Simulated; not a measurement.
All-electron atom: neutral meitnerium in [Rn] 5f14 6d7 7s2 (a chosen configuration; the ground configuration is not known). Calculated with a radial shooting solver on a logarithmic mesh with Libxc functionals: scalar-relativistic Kohn-Sham, BLYP, spin-polarised, spherical densities, point nucleus; open shells are filled with parallel spins first (spin-orbit coupling, left out, can overturn this in heavy ions).

Local quantities along the radius. ELF = 1/(1 + alpha^2) is the electron localisation function; alpha = (tau - tau_W)/tau_unif compares the Pauli kinetic energy density with that of the uniform gas (summed over spins); 4 pi r^2 rho is in e/bohr; r v_xc is r times the local exchange-correlation potential of spin up (hartree bohr); s = |grad rho|/(2 (3 pi^2)^(1/3) rho^(4/3)) is the reduced gradient. tau is taken from the large components.

| r (bohr) | ELF | alpha | 4 pi r^2 rho | r v_xc | s |
|---|---|---|---|---|---|
| 0.0004619 | 1.000 | 0.01016 | 26.65 | -0.1539 | 1.459 |
| 0.000542 | 1.000 | 0.01123 | 31.75 | -0.1632 | 1.332 |
| 0.000631 | 1.000 | 0.01242 | 37.38 | -0.1731 | 1.226 |
| 0.0007405 | 1.000 | 0.01390 | 44.24 | -0.1848 | 1.129 |
| 0.000862 | 1.000 | 0.01558 | 51.70 | -0.1974 | 1.048 |
| 0.001012 | 1.000 | 0.01773 | 60.61 | -0.2122 | 0.9755 |
| 0.001187 | 1.000 | 0.02039 | 70.64 | -0.2286 | 0.9136 |
| 0.001382 | 0.999 | 0.02356 | 81.16 | -0.2458 | 0.8642 |
| 0.001622 | 0.999 | 0.02780 | 93.19 | -0.2656 | 0.8214 |
| 0.001888 | 0.999 | 0.03303 | 105.3 | -0.2859 | 0.7888 |
| 0.002216 | 0.998 | 0.04032 | 118.5 | -0.3086 | 0.7628 |
| 0.002579 | 0.998 | 0.04971 | 131.0 | -0.3314 | 0.7457 |
| 0.003027 | 0.996 | 0.06342 | 143.5 | -0.3562 | 0.7353 |
| 0.003552 | 0.993 | 0.08314 | 154.5 | -0.3812 | 0.7328 |
| 0.004135 | 0.988 | 0.1105 | 162.8 | -0.4047 | 0.7373 |
| 0.004853 | 0.977 | 0.1540 | 168.4 | -0.4283 | 0.7487 |
| 0.005649 | 0.955 | 0.2173 | 170.1 | -0.4488 | 0.7642 |
| 0.00663 | 0.906 | 0.3215 | 167.8 | -0.4679 | 0.7818 |
| 0.00778 | 0.810 | 0.4847 | 162.0 | -0.4839 | 0.7930 |
| 0.009057 | 0.663 | 0.7129 | 154.4 | -0.4964 | 0.7849 |
| 0.01063 | 0.489 | 1.022 | 146.7 | -0.5082 | 0.7379 |
| 0.01237 | 0.371 | 1.301 | 142.6 | -0.5209 | 0.6435 |
| 0.01452 | 0.332 | 1.418 | 144.9 | -0.5425 | 0.5044 |
| 0.01704 | 0.382 | 1.272 | 156.0 | -0.5856 | 0.3728 |
| 0.01984 | 0.498 | 1.004 | 174.2 | -0.6507 | 0.2993 |
| 0.02328 | 0.638 | 0.7530 | 197.6 | -0.7296 | 0.2861 |
| 0.0271 | 0.728 | 0.6112 | 217.0 | -0.7978 | 0.3185 |
| 0.0318 | 0.754 | 0.5708 | 226.5 | -0.8520 | 0.3785 |
| 0.03702 | 0.706 | 0.6446 | 221.1 | -0.8817 | 0.4407 |
| 0.04345 | 0.568 | 0.8722 | 203.3 | -0.8912 | 0.4800 |
| 0.05099 | 0.403 | 1.217 | 184.5 | -0.8911 | 0.4407 |
| 0.05936 | 0.348 | 1.368 | 179.1 | -0.9133 | 0.3188 |
| 0.06965 | 0.442 | 1.123 | 192.5 | -1.006 | 0.2077 |
| 0.08109 | 0.601 | 0.8151 | 214.1 | -1.130 | 0.2032 |
| 0.09516 | 0.694 | 0.6647 | 224.8 | -1.220 | 0.2786 |
| 0.1117 | 0.649 | 0.7347 | 208.3 | -1.242 | 0.3779 |
| 0.13 | 0.477 | 1.048 | 176.3 | -1.211 | 0.4225 |
| 0.1526 | 0.336 | 1.405 | 152.5 | -1.184 | 0.3190 |
| 0.1776 | 0.415 | 1.188 | 155.6 | -1.276 | 0.1776 |
| 0.2084 | 0.617 | 0.7871 | 171.2 | -1.446 | 0.1832 |
| 0.2426 | 0.705 | 0.6473 | 168.4 | -1.519 | 0.2944 |
| 0.2847 | 0.634 | 0.7599 | 135.2 | -1.469 | 0.4448 |
| 0.3341 | 0.404 | 1.214 | 93.23 | -1.337 | 0.5230 |
| 0.389 | 0.292 | 1.557 | 70.88 | -1.253 | 0.3724 |
| 0.4565 | 0.458 | 1.088 | 68.43 | -1.362 | 0.2083 |
| 0.5314 | 0.628 | 0.7694 | 69.73 | -1.484 | 0.2476 |
| 0.6236 | 0.629 | 0.7673 | 62.24 | -1.498 | 0.3573 |
| 0.7318 | 0.537 | 0.9285 | 48.10 | -1.436 | 0.4478 |
| 0.852 | 0.462 | 1.079 | 35.47 | -1.362 | 0.4860 |
| 0.9998 | 0.460 | 1.084 | 25.86 | -1.311 | 0.4984 |
| 1.164 | 0.499 | 1.002 | 19.28 | -1.281 | 0.5299 |
| 1.366 | 0.512 | 0.9756 | 13.82 | -1.240 | 0.5917 |
| 1.603 | 0.482 | 1.036 | 9.593 | -1.186 | 0.6573 |
| 1.866 | 0.450 | 1.105 | 6.681 | -1.126 | 0.7135 |
| 2.19 | 0.441 | 1.125 | 4.514 | -1.054 | 0.7928 |
| 2.549 | 0.441 | 1.127 | 3.005 | -0.9697 | 0.9280 |
| 2.992 | 0.412 | 1.196 | 1.814 | -0.8626 | 1.172 |
| 3.483 | 0.336 | 1.406 | 1.010 | -0.7508 | 1.544 |
| 4.087 | 0.215 | 1.911 | 0.4746 | -0.6385 | 2.173 |
| 4.796 | 0.098 | 3.030 | 0.1888 | -0.5395 | 3.239 |
| 5.583 | 0.032 | 5.487 | 0.06561 | -0.4381 | 5.040 |
| 6.552 | 0.007 | 12.30 | 0.01730 | -0.3213 | 8.608 |
| 7.628 | 0.001 | 31.86 | 0.003874 | -0.2454 | 15.35 |
| 8.951 | 0.000 | 106.6 | 0.0006142 | -0.1866 | 30.71 |

On this mesh the ELF has minima near r = 0.015, 0.059, 0.15, 0.39, 1.00 bohr, which separate the shells, and maxima near 0.032 (0.75), 0.095 (0.69), 0.24 (0.70), 0.62 (0.63), 1.4 (0.51).

Cost: the calculation behind this took 0.56 s of wall time on one thread of Arm Neoverse N1. The host was shared with other jobs, which can slow a run.
